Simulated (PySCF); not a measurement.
Unrelated species, one level of theory. Level of theory: TDDFT PBE0/def2-SVPD, vertical, gas phase, core orbitals frozen in the response in PySCF. Geometries: GFN2-xTB; one conformer of each isolated species. Triplets are in the Tamm–Dancoff approximation.

Question: Rank by computed LUMO energy, highest first.
A. `CCN=C=O`
B. `C/N=C/C#CC(C)=O`
C. `CCCC(=O)Cl`
D. `Cn1cccc1C=O`

Answer: A (0.19 eV), C (-1.11 eV), D (-1.35 eV), B (-2.08 eV).

```csv
SMILES,LUMO (eV),f (S1),first f ≥ 0.01 (nm),T1 (eV),S1 (eV),S1 mainly
CCN=C=O,0.19,0.001,156,6.07,6.45,H→L (80%)
CCCC(=O)Cl,-1.11,0.000,180,4.68,5.23,H→L (98%)
Cn1cccc1C=O,-1.35,0.000,249,3.27,3.99,H-1→L (97%)
C/N=C/C#CC(C)=O,-2.08,0.002,269,3.30,3.89,H→L (48%)
```

H and L stand for HOMO and LUMO.

- `CCN=C=O`: Löwdin shares by element: HOMO nitrogen 38%, oxygen 28%, carbon 23% or more; LUMO carbon 45% or more, nitrogen 13%, oxygen 13% (atoms not listed hold the other 29%).
- `CCCC(=O)Cl`: S1 has the pattern of n→π* at C=O.
- `Cn1cccc1C=O`: Löwdin shares by element: HOMO carbon 62% or more, oxygen 12% (atoms not listed hold the other 26%); LUMO carbon 48% or more, oxygen 23% (atoms not listed hold the other 29%).
- `C/N=C/C#CC(C)=O`: Löwdin shares by element: HOMO nitrogen 31%, oxygen 28%, carbon 15% or more (atoms not listed hold the other 26%); LUMO carbon 47% or more, oxygen 18% (atoms not listed hold the other 35%).

Cost: 4 timed runs behind this (TDDFT PBE0/def2-SVPD; inputs of 10 to 15 atoms) took 12 to 40 s of wall time each, on one thread of Arm Neoverse V2 (where recorded). Some hosts were shared, so the times are rough.
